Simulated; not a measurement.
The numbers below are computed, except where a source is named.
All-electron atom: No in [Rn] 5f14 7s1 6d1 (not the ground configuration).

Level of theory: Dirac Kohn-Sham, PBE, spin-unpolarised, spherical densities, point nucleus; open shells fill j = l - 1/2 first (a radial shooting solver on a logarithmic mesh with Libxc functionals).

Energy parts (eV):
| part | energy |
|---|---|
| total | -1001703.70 |
| kinetic | 1320744.32 |
| electron-nucleus | -2674455.86 |
| Hartree | 367905.42 |
| exchange-correlation | -15897.58 |

Orbitals (lengths in bohr, moments of r in powers of bohr; r(max) is where P^2 peaks):
orbital  occ.  eigenvalue (eV)       <r^4>    r(max)      <r>  small-component weight
1s1/2       2        -149999.3   1.095e-07  0.006594  0.01157                1.64e-01
2s1/2       2        -29176.11  0.00001404   0.04101  0.04770                3.95e-02
2p1/2       2        -28199.99   7.768e-06   0.02829  0.03802                3.96e-02
2p3/2       4        -21700.10  0.00001799   0.03864  0.04974                3.18e-02
3s1/2       2        -7592.580   0.0005001    0.1167   0.1251                1.37e-02
3p1/2       2        -7153.661   0.0004166    0.1073   0.1168                1.37e-02
3p3/2       4        -5615.568   0.0007651    0.1276   0.1377                1.14e-02
3d3/2       4        -4959.572   0.0004709   0.09730   0.1180                1.13e-02
3d5/2       6        -4669.615   0.0005552    0.1025   0.1240                1.07e-02
4s1/2       2        -2041.994    0.009672    0.2587   0.2695                5.18e-03
4p1/2       2        -1839.344    0.009615    0.2539   0.2665                5.07e-03
4p3/2       4        -1418.083     0.01641    0.2920   0.3060                4.18e-03
4d3/2       4        -1108.555     0.01623    0.2784   0.2991                3.96e-03
4d5/2       6        -1034.881     0.01863    0.2888   0.3103                3.76e-03
4f5/2       6        -627.0006     0.01690    0.2401   0.2921                3.42e-03
4f7/2       8        -606.2936     0.01804    0.2445   0.2974                3.34e-03
5s1/2       2        -471.1413      0.1547    0.5241   0.5454                1.83e-03
5p1/2       2        -386.9578      0.1777    0.5342   0.5611                1.72e-03
5p3/2       4        -276.0746      0.3086    0.6094   0.6439                1.37e-03
5d3/2       4        -155.5547      0.4674    0.6423   0.7007                1.14e-03
5d5/2       6        -139.3354      0.5491    0.6655   0.7288                1.07e-03
5f5/2       6          -6.9859       4.522    0.7775    1.040                5.82e-04
5f7/2       8          -4.6580       6.266    0.7949    1.090                5.45e-04
6s1/2       2         -63.6236       3.877     1.097    1.207                4.37e-04
6p1/2       2         -38.6544       6.453     1.188    1.350                3.46e-04
6p3/2       4         -22.1985       15.44     1.420    1.658                2.25e-04
6d3/2       1          -0.6978        1821     2.309    4.286                3.96e-05
6d5/2       0          -0.3910        5037     2.748    5.466                2.52e-05
7s1/2       1          -4.3459       437.6     3.101    3.771                3.77e-05

The highest occupied level is 6d3/2 at -0.698 eV. Summed over all electrons, <r^2> = 94.04 bohr^2, which gives a Langevin (diamagnetic) susceptibility term of -74.5 x 10^-6 cm^3/mol. The density falls to 0.001 e/bohr^3 at r = 4.86 bohr.

The calculation behind this took 0.29 s of wall time on one thread (processor not recorded).
